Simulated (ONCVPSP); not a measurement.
## Before and after: ONCV potential for U

* Element: uranium (U)
* Generator: ONCVPSP 4.0.1
* Type: optimised norm-conserving Vanderbilt (ONCV)
* Functional: PBE
* Relativity: scalar-relativistic
* Frozen core: [Xe] 4f14 5d10
* Valence charge: 14
* Reference configuration: 5f3 6s2 6p6 6d1 7s1 (charge +1)
* Partial waves: 6s+7s: rc 2.05 bohr, ncon 4, nbas 7, qcut 5.1 1/bohr, 2 projectors; 6p: rc 2.50 bohr, ncon 4, nbas 8, qcut 6.9 1/bohr, 2 projectors, debl 3.1 Ha; 6d: rc 4.00 bohr, ncon 4, nbas 9, qcut 3.4 1/bohr, 2 projectors, debl 2.2 Ha; 5f: rc 2.00 bohr, ncon 3, nbas 7, qcut 7.9 1/bohr, 1 projector
* Local potential: polynomial inside 1.60 bohr (lpopt 3, dvloc0 4 Ha)
* Core correction: Teter function, fcfact 3.75, rcfact 1.6

All-electron outer shells of the reference configuration (PBE, scalar-relativistic, ld1.x):

| shell | level (eV) | outermost node (bohr) | outermost maximum (bohr) |
| --- | --- | --- | --- |
| 5d | -105.03 | 0.43 | 0.80 |
| 6s | -53.94 | 0.78 | 1.35 |
| 6p | -29.31 | 0.89 | 1.61 |
| 5f | -9.38 | 0.44 | 1.05 |
| 7s | -9.29 | 1.74 | 3.33 |
| 6d | -7.87 | 1.07 | 2.35 |

Change: core correction Teter function, fcfact 6.4, rcfact 1.6.

Cutoffs: the cutoffs (Ha) at which the residual kinetic energy of the hardest occupied pseudo-wave falls to 1 and 0.1 mHa per electron; they do not see the model core or the augmentation charge, which bear on the density cutoff. Errors are all-electron minus pseudo energies relative to the spin-unpolarised reference configuration.

Problem. How do hardness, ghosts and transferability respond?

Solution. The potential gets neither clearly harder nor softer (26 Ha and 29 Ha → 26 Ha and 29 Ha); of the 4 tests that both files solve, the error grows in 2 and shrinks in 1 by more than 15 % and 0.3 meV (median size 8.1 → 9.6 meV); neither file shows a bound ghost. A model core, the more so a compact one, raises the density cutoff, which this test does not measure.

| quantity | base | changed |
| --- | --- | --- |
| cutoff, loose | 26 Ha | 26 Ha |
| cutoff, tight | 29 Ha | 29 Ha |
| bound ghosts | none | none |
| GHOST(+) flags under 300 eV | d at 16.6 eV, s at 159.0 eV | d at 16.6 eV, s at 159.0 eV |
| error for 5f3 6s2 6p6 6d1 7s2, meV [ΔE -6.71 eV] | +1.9 | +1.0 |
| error for 5f3 6s2 6p6 6d1 7s0, meV [ΔE 12.05 eV] | -13 | -16 |
| error for 5f3 6s2 6p6 6d0 7s0, meV [ΔE 30.19 eV] | -18 | -44 |
| error for 5f3 6s2 6p6 6d1 7s1 7p1, meV [ΔE -3.52 eV] | +2.9 | +2.7 |
| s: phases at 2.08 bohr within 0.05 rad from the reference energy up to (Ha; the scan ends near 5) | to the end of the scan | to the end of the scan |
| p: phases at 2.53 bohr within 0.05 rad from the reference energy up to (Ha; the scan ends near 5) | to the end of the scan | to the end of the scan |
| d: phases at 4.07 bohr within 0.05 rad from the reference energy up to (Ha; the scan ends near 5) | 0.2 | 0.2 |
| f: phases at 2.03 bohr within 0.05 rad from the reference energy up to (Ha; the scan ends near 5) | 0.8 | 0.8 |
| rms error of d²Exc/dni dnj with the model core, mHa | 1.72 | 2.69 |

The phases are scanned on a grid, which can step over a narrow ghost, so a range of agreement may be shorter than given.

Two timed runs behind this took 11 s of wall time each, on one thread (processor not recorded).
